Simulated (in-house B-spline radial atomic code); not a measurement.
Radial electron density of At VIII (At7+), [Xe] 4f14 5d10. Method: scalar-relativistic (X2C) r2SCAN0, spin-polarised, spherical fractional occupations, exact exchange averaged over the configuration, Fermi nucleus of rms radius 5.53912 fm. Calculated with an all-electron radial atomic-structure program (B-spline basis).

One-electron X2C: radii and densities carry no picture-change correction, so inner-shell <1/r> comes out high (for 1s by about 2 % at Z = 33, 5 % at 54, 10 % at 75, 30 % at 118) and <r> low.

Columns: r (bohr), 4πr²n(r) (electrons per bohr), bar.

```
0.000235    4.011 #
0.000289    5.274 #
0.000355     6.89 ##
0.000437    8.983 ##
0.000536    11.61 ###
0.000659    14.98 ####
 0.00081    19.22 #####
0.000995     24.5 #######
 0.00122    30.96 ########
  0.0015     38.9 ###########
 0.00185    48.54 #############
 0.00227    59.47 ################
 0.00279    71.84 ####################
 0.00343    85.14 #######################
 0.00421    98.45 ###########################
 0.00517    110.7 ##############################
 0.00636    120.4 #################################
 0.00781    125.7 ##################################
  0.0096    125.6 ##################################
  0.0118    120.3 #################################
  0.0145    112.1 ##############################
  0.0178    105.8 #############################
  0.0219    107.1 #############################
  0.0269    119.5 ################################
  0.0331    140.4 ######################################
  0.0406    158.6 ###########################################
  0.0499      162 ############################################
  0.0613    147.5 ########################################
  0.0754    129.7 ###################################
  0.0926    129.8 ###################################
   0.114    147.2 ########################################
    0.14    152.2 #########################################
   0.172    125.8 ##################################
   0.211    93.97 ##########################
   0.259     91.4 #########################
   0.319    105.3 #############################
   0.392    95.62 ##########################
   0.481    63.29 #################
   0.592    38.03 ##########
   0.727    30.42 ########
   0.893    26.69 #######
     1.1    18.41 #####
    1.35    9.242 ###
    1.66    3.226 #
    2.04   0.7493 
     2.5   0.1085 
    3.08 0.007897 
    3.78 0.0002759
```

On this grid the curve has 4 maxima, near 0.00781, 0.0499, 0.14, 0.319 bohr.

The 5p up radial function P(r) = rR(r), positive near the nucleus:

| r (bohr) | P |
| --- | --- |
| 0.000355 | 0.001252 |
| 0.000536 | 0.00218 |
| 0.00081 | 0.003853 |
| 0.00122 | 0.006886 |
| 0.00185 | 0.01259 |
| 0.00279 | 0.02303 |
| 0.00421 | 0.04208 |
| 0.00636 | 0.07589 |
| 0.0096 | 0.132 |
| 0.0145 | 0.2149 |
| 0.0219 | 0.31 |
| 0.0331 | 0.3551 |
| 0.0499 | 0.2296 |
| 0.0754 | -0.1388 |
| 0.114 | -0.4781 |
| 0.172 | -0.184 |
| 0.259 | 0.5843 |
| 0.392 | 0.4242 |
| 0.592 | -0.8018 |
| 0.893 | -1.237 |
| 1.35 | -0.583 |
| 2.04 | -0.09342 |
| 3.08 | -0.003585 |

The run behind this took 0.7 s (wall time) on one thread (processor not recorded).
